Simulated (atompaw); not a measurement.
**Building the PAW (atompaw) potential for mendelevium (PBE, scalar-relativistic).**

mendelevium (Md), PAW, made with atompaw 4.2.0.5 (PBE, scalar-relativistic). Core [Xe] 4f14 5d10 5f12, reference 6s2 6p6 6d1 7s2 7p0. Waves: 6s (bound): rc 2.15 bohr; 7s (bound): rc 1.95 bohr; 6p (bound): rc 2.40 bohr; 7p (bound, empty): rc 2.80 bohr; 6d (bound): rc 3.00 bohr; 6d channel at 1.8 Ry: rc 3.00 bohr; 6f channel at -0.1 Ry: rc 3.00 bohr. Local part: bessel scheme, radius 2.35 bohr. Core correction: smooth core density matched at 2.05 bohr. Augmentation charge: sinc compensation charge, radius 2.20 bohr; PAW radius 3.00 bohr; waves and projectors: custom polynom2 7 10 vanderbiltortho.

All-electron outer shells of the reference configuration (PBE, scalar-relativistic, ld1.x):

```json
{"shell": "5d", "level (eV)": "-147.47", "outermost node (bohr)": "0.37", "outermost maximum (bohr)": "0.67"}
{"shell": "6s", "level (eV)": "-66.49", "outermost node (bohr)": "0.65", "outermost maximum (bohr)": "1.12"}
{"shell": "6p", "level (eV)": "-28.73", "outermost node (bohr)": "0.75", "outermost maximum (bohr)": "1.36"}
{"shell": "5f", "level (eV)": "-10.41", "outermost node (bohr)": "0.36", "outermost maximum (bohr)": "0.80"}
{"shell": "7s", "level (eV)": "-4.98", "outermost node (bohr)": "1.45", "outermost maximum (bohr)": "3.00"}
{"shell": "6d", "level (eV)": "-1.50", "outermost node (bohr)": "0.89", "outermost maximum (bohr)": "2.14"}
{"shell": "7p", "level (eV)": "-1.10", "outermost node (bohr)": "1.91", "outermost maximum (bohr)": "4.64"}
```

Does the generator finish with these settings?

Yes, a potential is produced.

Estimate the cutoffs (Ry, on a coarse ladder) from which the occupation-weighted sum of valence levels, in a spherical-Bessel basis at the reference potential, stays within 10 and 1 mRy of its value at 400 Ry.

25 Ry and 45 Ry.

Does the potential have ghost states?

No extra level below or beside the all-electron valence levels (s, p, d, f tested). The logarithmic derivative shows an extra or strongly shifted pseudo pole above the reference energy (f near 1.50 Ry).

Is the overlap operator S = 1 + Σ q|β⟩⟨β| positive definite (Bessel basis up to 400 Ry)?

Yes: its lowest eigenvalue is 0.33 (s channel).

Which valence shell sets the plane-wave cutoff?

6p: its level needs 30 Ry to come within 1 mRy, against 21 Ry for 6d.

Timing: the atompaw run behind this took 12 s of wall time on one thread (processor not recorded).
